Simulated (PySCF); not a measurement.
Atoms are numbered as in `[CH:1]#[C:2][C@@H:3]1[CH2:4][O:5][CH2:6][C@H:7]([F:8])[SiH2:9]1`. Hydrogens are named by the atom that carries them. Ha(C4), Ha(C6), Ha(Si9) are cis to C2 on the ring; Hb(C4), Hb(C6), Hb(Si9) are trans to C2 on the ring.

- GFN2-xTB geometry
- shielding tensors at PBE0/pcSseg-1 (GIAO)
- code: PySCF 2.14
- relativity neglected, in vacuum, a single conformation

Referencing at the same level of theory: ¹³C (186.93 ppm), ¹H (31.72 ppm), ²⁹Si (349.16 ppm) against TMS; H2O for ¹⁷O (336.08 ppm); ¹⁹F (170.95 ppm) against CFCl3.

```tsv
atoms	nucleus	count	Hirshfeld charge	δ (ppm)
C4	¹³C	1	0.01	76.4
Hb(C4)	¹H	1	0.05	?
Hb(C6)	¹H	1	0.05	4.64
C7	¹³C	1	-0.03	83.3
C1	¹³C	1	-0.12	?
C3	¹³C	1	-0.10	17.1
O5	¹⁷O	1	-0.14	49.1
C2	¹³C	1	-0.04	85.1
Hb(Si9)	¹H	1	-0.07	?
C6	¹³C	1	-0.01	75.3
H(C1)	¹H	1	0.09	1.52
Si9	²⁹Si	1	0.34	?
Ha(C4)	¹H	1	0.04	?
F8	¹⁹F	1	-0.12	?
Ha(Si9)	¹H	1	-0.07	4.15
Ha(C6)	¹H	1	0.03	3.50
H(C7)	¹H	1	0.04	4.79
H(C3)	¹H	1	0.05	2.23
```

Fill in the missing shifts.

Results:


- C1: 76.6 ppm, terminal alkyne carbon; sp carbons lie upfield of alkene carbons because the cylindrical π system leaves one tensor component strongly shielded
- Hb(C4): 4.55 ppm, hydrogen on an sp3 CH2 bonded to O; its carbon carries O, an electronegative neighbour
- Hb(Si9): 4.49 ppm, hydrogen on a silicon bonded to 2 C, in a 6-membered ring
- Ha(C4): 3.37 ppm, hydrogen on an sp3 CH2 bonded to O; its carbon carries O, hence the downfield position
- F8: -263.8 ppm, fluorine on an sp3 carbon
- Si9: -44.6 ppm, silicon bonded to 2 C, 2 H, in a 6-membered ring

Shifts are as computed. Against solution values, carbons near 30 ppm lie about +3 ppm off and those near 130 ppm about +5 ppm. Of 1211 compounds with measured shifts, 218 miss one by over three times the rms of a fit or turn the order of signals round; such compounds aren't used in these exercises. Unscaled 19F shifts against computed CFCl3 carry errors that often reach 10 to 50 ppm. Experimental scales use liquid or dissolved standards, which lie at an offset from isolated H2O (liquid H2O: subtract about 36 ppm).

The PBE0/pcSseg-1 NMR shielding run behind this (18 atoms in its input) took 1.8 min of wall time on one thread of Intel Xeon at 2.5 GHz, with a peak memory of 0.93 GiB. The host was shared, so the time is rough.
